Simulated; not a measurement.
The gradient vanishes at this geometry of ZrO2 (point group D∞h).

```xyz
3

Zr     0.0000     0.0000     0.0000
O      0.0000     0.0000     1.8655
O      0.0000     0.0000    -1.8655
```
Charge 0, spin multiplicity 1.

### Question
Minimum or saddle, according to PBE-D3(BJ)/def2-TZVP with def2 ECPs, restricted?

### Answer
Saddle of order 2, 363i, 363i cm⁻¹. Harmonic wavenumbers (cm⁻¹): 363i, 363i, 681, 827. The lowest imaginary mode moves mainly O2, O3. Stepping along it and relaxing lowers the energy by 56.7 kcal/mol: the bonds are kept, in a shape that is bent, 107° (that point against this one: O–Zr 1.78 against 1.87 Å; sorted bond angles differing by up to 73°), and the point group is then C2v (minimum). The finite-difference Hessian keeps the D3 coordination weights fixed.
